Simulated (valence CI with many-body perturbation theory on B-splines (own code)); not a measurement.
# No XC: fill in the table

Computed by relativistic CI+MBPT: three valence electrons over a frozen Dirac-Fock core [Ne], radial functions for each j: 11 s, 11 p, 9 d, 7 f, 5 g, 2 h, 1 i, with the one-electron correlation potential Σ1, the two-electron term Σ2, the three-electron term Σ3, Breit, model QED; selected CI, second order for the rest (own B-spline code, finite nucleus).

The last digits are not significant, and no measured levels were compared; by estimate large intervals hold to a few tenths of a per cent, small ones and those within an open d or f shell to about a per cent.

```csv
Level,E (Ry)
(3s^2 3p1/2) J=1/2,0.00
(3s 3p1/2^2) J=1/2,21.36
(3s^2 3p3/2) J=3/2,?
(3s 3p1/2 3p3/2) J=3/2 [a],150.21
(3s 3p1/2 3p3/2) J=5/2,152.33
(3s 3p1/2 3p3/2) J=3/2 [b],153.91
(3s 3p1/2 3p3/2) J=1/2,?
(3s^2 3d3/2) J=3/2,159.30
(3s 3p1/2 3d3/2) J=3/2 [a],173.27
(3s 3p1/2 3d3/2) J=5/2,175.56
(3p1/2^2 3p3/2) J=3/2,175.73
(3s 3p1/2 3d3/2) J=1/2,178.83
(3s 3p1/2 3d3/2) J=3/2 [b],?
(3s^2 3d5/2) J=5/2,?
(3p1/2^2 3d3/2) J=3/2,198.94
(3s 3p1/2 3d5/2) J=5/2 [a],201.93
(3s 3p1/2 3d5/2) J=7/2,203.71
(3s 3p1/2 3d5/2) J=5/2 [b],204.86
(3s 3p1/2 3d5/2) J=3/2,?
(3p1/2^2 3d5/2) J=5/2,?
```

Levels are named by their leading jj configuration (3d3/2^4 stands for four electrons in 3d with j = 3/2), which in mixed levels can hold well under half, so a name can repeat and another be missing. Letters in brackets count levels of one name in rising energy.

Problem. The levels stand in rising order. What does the calculation give for the missing energies?

Solution. (3s^2 3p3/2) J=3/2 132.54; (3s 3p1/2 3p3/2) J=1/2 155.70; (3s 3p1/2 3d3/2) J=3/2 [b] 180.46; (3s^2 3d5/2) J=5/2 183.84; (3s 3p1/2 3d5/2) J=3/2 205.16; (3p1/2^2 3d5/2) J=5/2 227.22.

Timing: the calculation behind this took 82 s of wall time on one thread of Arm Neoverse V2. The host was shared with other jobs.
